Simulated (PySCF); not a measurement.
C5H7ClOS.
Z-matrix (Å and degrees, GFN2-xTB geometry), rows numbered from 1:
```
C 
C   1  1.5233
C   2  1.5225  1  111.77
O   3  1.4324  2  107.75  1   -69.24
C   4  1.3376  3  116.44  2   174.53
Cl  5  1.7776  4  117.79  3    56.94
C   5  1.3071  4  127.24  3  -122.75
S   7  1.5580  5  174.13  4  -117.13
H   1  1.0866  2  110.35  3   178.22
H   1  1.0866  2  110.05  3    58.29
H   1  1.0877  2  110.56  3   -61.69
H   2  1.0905  1  109.71  3  -120.12
H   2  1.0911  1  110.25  3   120.56
H   3  1.0969  2  110.84  1   171.47
H   3  1.0974  2  110.73  1    50.62
```

The closed-shell SCF was solved with PySCF and density fitting under several settings on one GFN2-xTB geometry (grid level 2 and gas phase unless stated).

| settings | basis functions | SCF cycles | E (Eh) | HOMO (eV) | LUMO (eV) | dipole (D) |
| --- | --- | --- | --- | --- | --- | --- |
| PBE0/pcSseg-1 | 185 | 14 | -1127.6114 | -6.27 | -2.95 | 2.20 |
| PBE0/def2-SVPD | 233 | 14 | -1127.2433 | -6.30 | -3.00 | 2.18 |
| HSE06/def2-SVPD | 233 | 15 | -1127.3019 | -5.91 | -3.38 | 2.18 |
| B97-2/6-311G** | 202 | 14 | -1128.3389 | -6.01 | -2.97 | 2.26 |
| B97-D/MINI, fitting basis def2-universal-jkfit | 55 | 11 | -1121.7190 | -6.49 | -5.25 | 1.92 |

Task: Estimate the row for these settings: BHandHLYP/6-31G, energy threshold 1e-06 Eh.

Result: 
```tsv
settings	basis functions	SCF cycles	E (Eh)	HOMO (eV)	LUMO (eV)	dipole (D)
BHandHLYP/6-31G, energy threshold 1e-06 Eh	94	8	-1127.9333	-7.24	-1.83	2.48
```

Task: Over all rows, what range does the HOMO–LUMO gap span?

Result: From 1.24 eV (B97-D/MINI, fitting basis def2-universal-jkfit) to 5.41 eV (BHandHLYP/6-31G, energy threshold 1e-06 Eh). The functional of the narrowest has no exact exchange, that of the widest 50 % exact exchange.

Task: And the dipole moment?

Result: From 1.92 D (B97-D/MINI, fitting basis def2-universal-jkfit) to 2.48 D (BHandHLYP/6-31G, energy threshold 1e-06 Eh); the largest is 1.29 times the smallest, and the median is 2.19 D.

Task: Compare two rows with the functional PBE0: PBE0/pcSseg-1 and PBE0/def2-SVPD. Which energy is lower, and by how much?

Result: PBE0/pcSseg-1 (185 functions) lies 0.3681 Eh or 231 kcal/mol below PBE0/def2-SVPD (233 functions). The smaller set gives the lower energy; the two sets aren't nested, so the variational bound doesn't order them by size.

B97-D ran without the empirical dispersion term, which would shift the total energy alone. Cycle counts include a coarse-grid stage where the run had one. All basis functions are spherical, in the Pople sets too. At B97-D/MINI the closed-shell solution lies near or past a triplet instability.

One conformer stands for the species.

Wall times with 15 atoms in the input: B97-D/MINI indirect spin-spin coupling, 4.2 s; BHandHLYP/6-31G NMR shielding, 9.2 s; PBE0/pcSseg-1 NMR shielding, 19 s; TDDFT PBE0/def2-SVPD, 22 s; TDDFT B97-2/6-311G**, 24 s; TDDFT HSE06/def2-SVPD, 47 s. They ran on one thread of AMD EPYC 9R45 or Intel Xeon 6975P-C. Each time covers all that its run computed. The hosts were shared, so the times are rough.
